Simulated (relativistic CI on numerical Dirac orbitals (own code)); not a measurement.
Method of calculation: Dirac-Coulomb-Breit CI, separate exchange-only KLI orbitals for each configuration, model QED, unscaled Slater integrals (own radial code, finite nucleus).

The strongest absorption lines from the ground level of an ion, among the configurations computed and to levels below about 155 eV (vacuum wavelength in Å, gf): 88.994 (0.74), 90.873 (0.24), 91.366 (0.22), 92.930 (0.28), 93.734 (0.15), 94.054 (0.15), 96.403 (0.37), 98.278 (0.19).

Q: Which ion is it?
A. Cf²⁴⁺
B. Cm²²⁺
C. Cm²⁰⁺
D. Cm²⁴⁺

A: B. Cm²²⁺ has 74 electrons and the ground level 5s²5p⁶5d⁶ ³F4; the strongest line goes to 5s²5p⁶5d⁵5f ³I°5. The pattern of lines fixes the number of electrons, and along that sequence the line energies rise steadily with the charge (about as its square where n changes within one kind of shell, about linearly where n is kept but much faster in heavy ions where fine structure, which grows about as Z⁴, sets the gap, and irregularly where shells cross), which fixes Z. Configurations outside the model, such as inner-shell arrays, can give stronger lines. At this charge energies of transitions that change n are usually good to better than 1 %, and those within a shell (Δn = 0) to a few per cent. Terms inside the open d or f shell come out 10 to 20 % too wide with unscaled integrals.

LS names give the leading component of a level, which can be under half, so a name can repeat, a term be missing and a line seem to break the LS rules.

Run time: the run behind this took 2.8 s of wall time on one thread (processor not recorded).
